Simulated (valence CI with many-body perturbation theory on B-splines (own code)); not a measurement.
## E1 transitions of Rn71+

Calculated by relativistic CI+MBPT: five valence electrons over a frozen Dirac-Fock core [Ne], radial functions for each j: 11 s, 11 p, 10 d, 8 f, 5 g, 2 h, with the one-electron correlation potential Σ1, the two-electron term Σ2, the three-electron term Σ3, Breit, model QED; selected CI, second order for the rest, scaled by the run's own slope (own B-spline code, finite nucleus).

The last digits are not significant, and no measured levels were compared; by estimate large intervals hold to a few tenths of a per cent, small ones and those within an open d or f shell to about a per cent. Among the levels kept, up to 3200 cm⁻¹ of a level comes from second order outside the variational space, and about a tenth of that is noise between levels of different J, which matters for small intervals.

Lines 1 to 50 of 573 in falling wavelength, among levels below 170.97 Ry, chosen from the strongest by gf and those to the six lowest levels. Wavelengths and rates use the calculated energies. Electric multipoles are in the length gauge, E1 and E2 with the static RPA response of the core. Weak lines are less certain than strong ones. Lines between different terms over intervals too small for the method are left out, as are lines whose strength nearly cancels. The highest levels of a list are the least certain.

Levels are named by their leading jj configuration (3d3/2^4 stands for four electrons in 3d with j = 3/2), which in mixed levels can hold well under half, so a name can repeat and another be missing. Letters in brackets count levels of one name in rising energy.

```tsv
λ vac (Å)	Upper	Lower	A (s⁻¹)	S (a.u.) with core polarisation	S without
74.92	(3s 3p1/2 3p3/2 3d3/2^2) J=9/2	(3s^2 3p3/2 3d3/2^2) J=7/2	9.95e+09	2.07e-02	2.09e-02
67.07	(3s 3p1/2^2 3d3/2 3d5/2) J=9/2	(3s^2 3p1/2 3d3/2 3d5/2) J=7/2 [b]	1.93e+10	2.87e-02	2.91e-02
66.96	(3s 3p1/2^2 3p3/2 3d3/2) J=7/2	(3s^2 3p1/2 3p3/2 3d3/2) J=5/2 [b]	1.30e+10	1.54e-02	1.57e-02
63.83	(3s 3p1/2 3p3/2^2 3d3/2) J=9/2	(3s^2 3p3/2^2 3d3/2) J=7/2	1.87e+10	2.40e-02	2.44e-02
61.90	(3p1/2^2 3p3/2^2 3d3/2) J=7/2	(3s 3p1/2 3p3/2^2 3d3/2) J=5/2 [e]	1.54e+10	1.44e-02	1.46e-02
61.17	(3s 3p1/2 3p3/2 3d3/2^2) J=7/2 [b]	(3s^2 3p3/2 3d3/2^2) J=7/2	2.15e+10	1.94e-02	1.97e-02
59.67	(3s 3p1/2^2 3p3/2 3d5/2) J=9/2	(3s^2 3p1/2 3p3/2 3d5/2) J=9/2	1.78e+10	1.87e-02	1.89e-02
59.00	(3s 3p1/2^2 3p3/2^2) J=5/2	(3s^2 3p1/2 3p3/2^2) J=5/2	1.59e+10	9.65e-03	9.79e-03
58.83	(3s 3p1/2^2 3p3/2 3d5/2) J=7/2 [a]	(3s^2 3p1/2 3p3/2 3d5/2) J=5/2 [b]	1.74e+10	1.40e-02	1.42e-02
57.97	(3s 3p1/2 3p3/2^2 3d5/2) J=11/2	(3s^2 3p3/2^2 3d5/2) J=9/2	3.23e+10	3.73e-02	3.78e-02
57.04	(3s 3p1/2 3p3/2^2 3d5/2) J=9/2 [b]	(3s^2 3p3/2^2 3d5/2) J=7/2	3.14e+10	2.87e-02	2.91e-02
56.86	(3s 3p1/2^2 3d5/2^2) J=9/2	(3s^2 3p1/2 3d5/2^2) J=9/2	2.78e+10	2.52e-02	2.56e-02
56.69	(3s 3p1/2 3p3/2^2 3d5/2) J=7/2 [e]	(3s^2 3p3/2^2 3d5/2) J=5/2 [b]	3.39e+10	2.43e-02	2.47e-02
56.02	(3s 3p1/2^2 3d5/2^2) J=9/2	(3s^2 3p1/2 3d5/2^2) J=7/2	5.43e+10	4.71e-02	4.78e-02
55.84	(3s 3p1/2 3p3/2^3) J=5/2	(3s^2 3p3/2^3) J=3/2	2.81e+10	1.45e-02	1.47e-02
55.71	(3s 3p1/2^2 3p3/2 3d3/2) J=7/2	(3s^2 3p1/2 3p3/2 3d3/2) J=7/2	2.48e+10	1.69e-02	1.72e-02
55.61	(3s 3p1/2^2 3p3/2 3d5/2) J=9/2	(3s^2 3p1/2 3p3/2 3d5/2) J=7/2 [a]	4.08e+10	3.46e-02	3.51e-02
55.48	(3s 3p1/2^2 3p3/2 3d3/2) J=5/2 [a]	(3s^2 3p1/2 3p3/2 3d3/2) J=5/2 [a]	2.43e+10	1.23e-02	1.25e-02
55.44	(3s 3p1/2^2 3p3/2 3d5/2) J=5/2 [a]	(3s^2 3p1/2 3p3/2 3d5/2) J=5/2 [a]	2.59e+10	1.31e-02	1.32e-02
55.40	(3s 3p1/2^2 3p3/2^2) J=5/2	(3s^2 3p1/2 3p3/2^2) J=3/2	2.59e+10	1.30e-02	1.32e-02
55.39	(3s 3p1/2^2 3d5/2^2) J=5/2	(3s^2 3p1/2 3d5/2^2) J=5/2	3.77e+10	1.90e-02	1.92e-02
55.09	(3s 3p1/2^2 3d3/2^2) J=5/2	(3s^2 3p1/2 3d3/2^2) J=5/2	2.87e+10	1.42e-02	1.44e-02
54.99	(3s 3p1/2^2 3d3/2 3d5/2) J=5/2 [a]	(3s^2 3p1/2 3d3/2 3d5/2) J=5/2 [a]	2.09e+10	1.03e-02	1.04e-02
54.95	(3s 3p1/2^2 3d5/2^2) J=5/2	(3s^2 3p1/2 3d5/2^2) J=3/2	4.59e+10	2.25e-02	2.28e-02
54.94	(3p1/2^2 3p3/2^2 3d3/2) J=7/2	(3s 3p1/2 3p3/2^2 3d3/2) J=7/2 [c]	2.16e+10	1.41e-02	1.43e-02
54.84	(3s 3p1/2^2 3d3/2 3d5/2) J=7/2 [a]	(3s^2 3p1/2 3d3/2 3d5/2) J=7/2 [a]	3.42e+10	2.23e-02	2.26e-02
54.44	(3s 3p1/2^2 3p3/2 3d5/2) J=5/2 [a]	(3s^2 3p1/2 3p3/2 3d5/2) J=3/2 [a]	3.69e+10	1.76e-02	1.79e-02
54.14	(3s 3p1/2^2 3p3/2^2) J=1/2	(3s^2 3p1/2 3p3/2^2) J=1/2	5.25e+10	8.22e-03	8.34e-03
54.00	(3s 3p1/2 3p3/2^2 3d3/2) J=5/2 [c]	(3s^2 3p3/2^2 3d3/2) J=5/2	2.05e+10	9.58e-03	9.71e-03
53.96	(3s 3p1/2^2 3p3/2 3d5/2) J=7/2 [b]	(3s^2 3p1/2 3p3/2 3d5/2) J=5/2 [b]	1.55e+10	9.61e-03	9.73e-03
53.86	(3s 3p1/2^2 3d5/2^2) J=1/2	(3s^2 3p1/2 3d5/2^2) J=1/2	8.49e+10	1.31e-02	1.33e-02
53.75	(3s 3p1/2^2 3d3/2 3d5/2) J=5/2 [a]	(3s^2 3p1/2 3d3/2 3d5/2) J=7/2 [a]	2.43e+10	1.12e-02	1.13e-02
53.60	(3s 3p1/2^2 3p3/2 3d5/2) J=3/2 [b]	(3s^2 3p1/2 3p3/2 3d5/2) J=1/2	3.31e+10	1.01e-02	1.02e-02
53.55	(3s 3p1/2^2 3d3/2 3d5/2) J=9/2	(3s^2 3p1/2 3d3/2 3d5/2) J=9/2	3.42e+10	2.60e-02	2.63e-02
53.49	(3p1/2^2 3p3/2^2 3d3/2) J=5/2	(3s 3p1/2 3p3/2^2 3d3/2) J=5/2 [c]	2.11e+10	9.58e-03	9.71e-03
53.09	(3s 3p1/2 3p3/2^2 3d3/2) J=7/2 [c]	(3s^2 3p3/2^2 3d3/2) J=7/2	3.61e+10	2.13e-02	2.16e-02
53.00	(3s 3p1/2 3p3/2^2 3d5/2) J=7/2 [d]	(3s^2 3p3/2^2 3d5/2) J=5/2 [a]	3.16e+10	1.86e-02	1.88e-02
52.68	(3s 3p1/2^2 3p3/2 3d5/2) J=3/2 [b]	(3s^2 3p1/2 3p3/2 3d5/2) J=3/2 [b]	4.27e+10	1.23e-02	1.25e-02
52.40	(3s 3p1/2^2 3p3/2 3d5/2) J=3/2 [a]	(3s^2 3p1/2 3p3/2 3d5/2) J=5/2 [a]	4.52e+10	1.29e-02	1.30e-02
52.34	(3s 3p1/2^2 3d3/2 3d5/2) J=7/2 [a]	(3s 3p1/2^2 3p3/2 3d5/2) J=5/2 [b]	2.01e+10	1.14e-02	1.15e-02
52.00	(3s 3p1/2^2 3d5/2^2) J=3/2	(3s^2 3p1/2 3d5/2^2) J=5/2	6.84e+10	1.90e-02	1.93e-02
51.37	(3s 3p1/2 3p3/2^2 3d5/2) J=5/2 [e]	(3s^2 3p3/2^2 3d5/2) J=5/2 [a]	2.23e+10	8.96e-03	9.08e-03
51.32	(3s 3p1/2^2 3d3/2 3d5/2) J=7/2 [b]	(3s^2 3p1/2 3d3/2 3d5/2) J=9/2	6.21e+10	3.31e-02	3.36e-02
51.19	(3s 3p1/2^2 3d5/2^2) J=7/2	(3s^2 3p1/2 3d5/2^2) J=9/2	6.50e+10	3.45e-02	3.49e-02
51.12	(3s 3p1/2^2 3p3/2^2) J=3/2	(3s^2 3p1/2 3p3/2^2) J=5/2	4.41e+10	1.16e-02	1.18e-02
51.10	(3s 3p1/2^2 3p3/2 3d5/2) J=5/2 [b]	(3s^2 3p1/2 3p3/2 3d5/2) J=7/2 [b]	5.03e+10	1.99e-02	2.02e-02
51.08	(3s 3p1/2 3p3/2^2 3d5/2) J=5/2 [f]	(3s^2 3p3/2^2 3d5/2) J=5/2 [b]	3.34e+10	1.32e-02	1.34e-02
51.02	(3s 3p1/2 3p3/2^2 3d5/2) J=3/2 [e]	(3s^2 3p3/2^2 3d5/2) J=5/2 [b]	4.33e+10	1.13e-02	1.15e-02
50.86	(3s 3p1/2 3p3/2^2 3d5/2) J=7/2 [b]	(3s^2 3p3/2^2 3d5/2) J=7/2	2.81e+10	1.46e-02	1.48e-02
50.68	(3s 3p1/2^2 3d3/2^2) J=3/2	(3s 3p1/2^2 3p3/2 3d3/2) J=5/2 [b]	5.73e+10	1.47e-02	1.49e-02
```

The calculation behind this took 2.7 min on one thread of Arm Neoverse V2. The host was shared, so the time is rough.
